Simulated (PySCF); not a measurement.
Isomers of CH3B3. Isolated molecules, 0 K electronic values unless said otherwise. One relaxed conformer stands for each flexible species; it need not be the lowest. Strings in code marks are SMILES.

Calculation: PBE-D3(BJ)/def2-TZVP // PBE0-D3(BJ)/def2-TZVP run with PySCF 2.14.0. Excitations are Tamm–Dancoff values on a coarser integration grid. The basis has no diffuse functions, so Rydberg states are missing or too high.

| species | LUMO (eV) | S1–T1 gap (TDA) (eV) | S1 oscillator strength |
|---|---|---|---|
| `B(B)=C=B` | -4.22 | 0.24 | 0.000 |
| `B1B2CB21` | -5.13 | 0.54 | 0.005 |
| `BC1=BB1` | -3.63 | 1.00 | 0.008 |
| `CB1B=B1` | -4.75 | 0.61 | 0.008 |
